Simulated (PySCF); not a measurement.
CH7BOSi (SMILES COB[SiH3]), singlet, at a GFN2-xTB geometry, atoms displaced at random by about 0.03 Å a coordinate.

Here is a job for PySCF.
```python
from pyscf import gto, scf

mol = gto.Mole()
mol.atom = '''
    B    -0.526033    0.596568   -0.548596
    H    -1.301254    1.331813   -1.110081
    O    -0.311747   -0.447321   -1.330787
    C     0.534841   -1.574657   -1.056040
    H     0.913202   -1.467255   -0.010100
    H    -0.083090   -2.434943   -1.167879
    H     1.335374   -1.581266   -1.757738
    Si   -0.016117    0.726553    1.379960
    H    -0.453974    2.062808    1.951558
    H     1.497155    0.875609    1.446426
    H    -0.312889   -0.324927    2.178603
'''
mol.basis = '6-31g'
mol.charge = 0
mol.spin = 0
mol.verbose = 4
mol.build()

mf = scf.RHF(mol)
mf.kernel()
g = mf.nuc_grad_method()
grad = g.kernel()
```

What does this run give for the Mulliken (on the basis functions themselves) charges in atom order, HOMO-LUMO gap, HOMO energy, total energy, dipole moment, number of basis functions?


Mulliken (on the basis functions themselves) charges in atom order: B1 0.28, H2 -0.08, O3 -0.70, C4 -0.12, H5 0.14, H6 0.19, H7 0.19, Si8 0.61, H9 -0.18, H10 -0.18, H11 -0.17
HOMO-LUMO gap: 13.38 eV
HOMO energy: -10.64 eV
total energy: -430.2871 Eh
dipole moment: 2.16 D
number of basis functions: 54
